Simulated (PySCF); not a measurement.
# Nd(III) with different ligands

Computed with PySCF 2.14.0, PBE0, def2-SVP on the ligands, density fitting, scalar-relativistic core potentials, no spin-orbit coupling, vacuum. The metal has lcecp-1-SVP with ECP49. Each complex is relaxed within the symmetry of a template of the same shape. Distances are means of the shortest metal–ligand contacts, charges and spins Mulliken's; removal energies are rigid, with the ligand's formal charge and no counterpoise, so too large; for an anion taken off a cation in vacuum most of it is the attraction of opposite charges, and multiply charged cations can part far more cheaply with an electron moved from ligand to metal. lcecp potentials hold a fixed number of 4f electrons in the core, out of states, spins and gaps. Ligands: Cp cyclopentadienyl.

```tsv
complex	point group	M–first ligand (Å)	charge on M (e)	dipole (D)	removal of one first-named ligand (eV)	unstable modes (below −25 cm⁻¹)
Nd(Cp)(CH3)2	Cs	2.757	1.13	0.79	8.20	not given
Nd(Cp)(OCH3)2	Cs	2.768	1.15	0.52	8.03	not given
Nd(Cp)(OH)2	C1, nearly Cs	2.769	1.03	1.01	8.15	not given
```

A further member has point group C1, nearly Cs, M–first ligand (Å) 2.704, charge on M (e) 0.86, dipole (D) 1.29, removal of one first-named ligand (eV) 9.06. Which complex is it?

Nd(Cp)(SH)2. This is one of several that fit.

One start shape was tried for each, so a minimum needn't be the lowest isomer.

Cost: 12 timed runs behind this (inputs of 15 to 21 atoms) took 0.7 s to 6.1 min of wall time each (median 39 s), on 4 threads of various Arm Neoverse and Intel Xeon processors. The hosts were shared, so the times are rough.
